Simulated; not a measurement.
Question: Isoelectronic series with 1 electrons, each ion in its NIST ground configuration. Method: Dirac Kohn-Sham, PBE, spin-unpolarised, spherical densities, point nucleus; computed with a radial shooting solver on a logarithmic mesh with Libxc functionals. Total energies (hartree) and mean radii <r> (bohr):

ion    configuration  E (hartree)    1s1/2
H                1s1     -0.45893    1.636
C5+              1s1    -17.67741   0.2536
S15+             1s1   -127.52067  0.09386
Sc20+            1s1   -220.59584  0.07118
Ga30+            1s1   -484.99880  0.04769
Kr35+            1s1   -657.47032  0.04080
Nb40+            1s1   -857.78331  0.03555
Pd45+            1s1  -1086.88480  0.03141
Sb50+            1s1  -1345.91132  0.02806
Ba55+            1s1   -1636.2212  0.02527
Pm60+            1s1   -1959.4365  0.02291
Dy65+            1s1   -2317.4979  0.02089
Lu70+            1s1   -2712.7386  0.01912
Os75+            1s1   -3147.9827  0.01755
Tl80+            1s1   -3626.6823  0.01615
Rn85+            1s1   -4153.1107  0.01488
Pa90+            1s1   -4732.6425  0.01373

Estimate the row of Fe25+ (1s1).

Answer: E (hartree) -339.58634; 1s1/2 0.05720.

Cost: 18 timed runs behind this needed 0.03 to 5.3 s of wall time each (median 0.04 s), on one thread of Arm Neoverse N1. The hosts were shared with other jobs.
